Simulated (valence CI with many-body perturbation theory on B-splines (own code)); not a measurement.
The numbers below are computed, except where a source is named.
## Energy levels of Cm LXXXI

Level of theory: valence CI with perturbative core correlation (CI+MBPT): six valence electrons over a frozen Dirac-Fock core [Ne], a basis of 9 s, 9 p, 8 d, 6 f, 3 g, 1 h functions for each j, with the one-electron correlation potential Σ1, the two-electron term Σ2, the three-electron term Σ3, Breit, model QED; selected CI, second order for the rest, scaled by the run's own slope (own B-spline code, finite nucleus).

No measured spectrum was set against this ion. As an estimate, large intervals hold to a few tenths of a per cent, small ones and those within an open d or f shell to about a per cent. Among the levels kept, up to 1200 cm⁻¹ of a level comes from second order outside the variational space, and about a tenth of that is noise between levels of different J, which matters for small intervals.

Levels 46 to 55 of 55, with energies above the lowest level, (3s^2 3p1/2^2 3p3/2^2) J=2. "Leading %" is the weight of the configuration and term that name the level; weights of strongly mixed levels are sums over their largest components and can fall short, so below about 35 % the name and the second component can differ from the true leading terms, or belong to a minority configuration. In the jj column 3d3/2^4 stands for four electrons in 3d with j = 3/2.

```
No.  Configuration  Term  J  E (Ry)  Leading %      g                        Leading jj
 46       3s²3p³3d   ¹F°  3  140.46         36  1.098  3s^2 3p1/2 3p3/2^2 3d5/2 (100 %)
 47      3s²3p²3d²    ⁵G  2  140.46         18  0.859   3s^2 3p1/2 3p3/2 3d3/2^2 (63 %)
 48       3s²3p³3d   ³D°  2  140.80         48  1.124   3s^2 3p1/2 3p3/2^2 3d5/2 (99 %)
 49       3s²3p³3d   ³S°  1  140.98         41  1.339   3s^2 3p1/2 3p3/2^2 3d5/2 (98 %)
 50        3s3p⁴3d    ³P  0  141.08         55          3s 3p1/2^2 3p3/2^2 3d3/2 (72 %)
 51        3s3p⁴3d    ³D  1  141.15         31  0.403   3s 3p1/2^2 3p3/2^2 3d3/2 (50 %)
 52        3s3p⁴3d    ³G  3  141.29         18  0.947   3s 3p1/2^2 3p3/2^2 3d3/2 (59 %)
 53       3s²3p³3d   ¹F°  3  141.63         45  1.098   3s^2 3p1/2 3p3/2^2 3d5/2 (99 %)
 54       3s²3p³3d   ³P°  2  141.72         48  1.224   3s^2 3p1/2 3p3/2^2 3d5/2 (98 %)
 55        3s3p⁴3d    ³D  2  141.87         29  1.120   3s 3p1/2^2 3p3/2^2 3d3/2 (82 %)
```

Cost: the run behind this took 6.9 min of wall time on one thread of Intel Xeon at 2.3 GHz. The host was shared with other jobs, which can slow a run.
